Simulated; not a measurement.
Isolated molecules relaxed with PBE0-D4/def2-TZVP; ΔE leaves out vibrations. CCSD(T)/CBS is the MP2 limit (def2-TZVPP, def2-QZVPP) plus CCSD(T) − MP2 in def2-TZVPP, frozen cores. This one scheme is used for every species. DFT in def2-TZVPP. Each species was taken in one conformer, which may not be the lowest. Close contacts that the SMILES don't draw, and that count in the energies: S···B 2.18 Å in `[SiH3][SiH2]BC=S`.

Reaction (formal exchange of groups at a B–O bond): `COB[SiH2][SiH3]` + `C=S` → `[SiH3][SiH2]BC=S` + CH₃OH

**Question.** Is it downhill or uphill in electronic energy at CCSD(T)/CBS, and by how much? (An estimate is asked.)

**Answer.** The calculation gave: Uphill: ΔE = +104.4 kJ/mol.

**Question.** What do these levels give: PBE0-D4, ωB97M-V, r2SCAN, CCSD/def2-TZVPP, CCSD(T)/def2-TZVPP, MP2/CBS(def2)? (An estimate is asked.)

**Answer.** Computed: PBE0-D4 88.2, ωB97M-V 105.3, r2SCAN 88.7, CCSD/def2-TZVPP 117.5, CCSD(T)/def2-TZVPP 109.3, MP2/CBS(def2) 94.6 kJ/mol.

Largest T1 diagnostic among the species: 0.020.

From PBE to PBE0 (25 % exact exchange), in def2-TZVPP and without D4, ΔE moves by +7.7 kJ/mol. The D4 term adds −8.8 kJ/mol with B3LYP and −4.6 kJ/mol with PBE0; it sums over pairs of atoms, weighted by their polarisabilities, and B3LYP, whose exchange is more repulsive, gets the larger term. In def2-TZVPP, CCSD(T) changes the Hartree–Fock value by −36.2 kJ/mol (the triples alone add −8.3 kJ/mol) and MP2 changes it by −46.0 kJ/mol.

B3LYP here is the variant with VWN-RPA as its local correlation; programs differ in this.

Wall-clock times of runs on species here (4 to 14 atoms): PBE0-D4/def2-TZVPP single point (4 runs), 0.6 to 4.1 s each on 2 to 4 threads; wB97M-V/def2-TZVPP single point (4 runs), 2.6 to 16 s each on 2 to 4 threads; MP2/def2-QZVPP single point (2 runs), 25 to 33 s each on 4 threads; CCSD(T)/def2-TZVPP single point (4 runs), 1.8 s to 16 min each on 2 to 4 threads. They ran on Arm Neoverse V1 or Arm Neoverse V2 (where recorded). Some hosts were shared, so the times are rough. The program was a development build.
